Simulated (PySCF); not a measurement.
A GIAO shielding run with PySCF 2.14 (density fitting, non-relativistic, gas phase) on SMILES CCN[SiH2]SC(C)C, C$_{5}$H$_{15}$NSSi:

```
$ OMP_NUM_THREADS=1 python probes_run.py task.json out

{"job": {"kind": "nmr", "xc": "PBE0", "basis": "pcSseg-1"}, "charge": 0, "multiplicity": 1}
C     -4.005450     0.668759     0.021068
C     -3.267572    -0.608289     0.412849
N     -1.923394    -0.368746     0.870642
Si    -0.605087    -0.249265    -0.201247
S      1.029077     0.264392     1.075635
C      2.412069     0.237621    -0.139807
C      3.509317     1.162871     0.361774
C      2.914916    -1.184347    -0.320049
H     -3.457341     1.189272    -0.760346
H     -4.098433     1.330179     0.879946
H     -5.000794     0.431864    -0.345543
H     -3.203063    -1.273066    -0.450057
H     -3.825863    -1.124872     1.201095
H     -1.895443     0.158784     1.730514
H     -0.648789     0.773482    -1.257112
H     -0.412520    -1.560393    -0.821840
H      2.005338     0.617634    -1.080146
H      3.124943     2.170963     0.493555
H      3.880563     0.810253     1.320988
H      4.333779     1.189204    -0.348543
H      3.749025    -1.200190    -1.020243
H      2.127327    -1.829258    -0.702568
H      3.252642    -1.579869     0.635391
```

Hardware: 1 thread of an Arm Neoverse V1, shared host. The job also computes population analyses, field gradients.

**Question.** How large is the calculation?

**Answer.** 82 electrons, 225 basis functions and 1207 auxiliary functions.

**Question.** How long does it take, and how much memory does it need?

**Answer.** 68 s of wall time, with 12 SCF cycles and 4 response iterations; peak memory 1 GiB. Times on a shared host scatter by some tens of per cent.
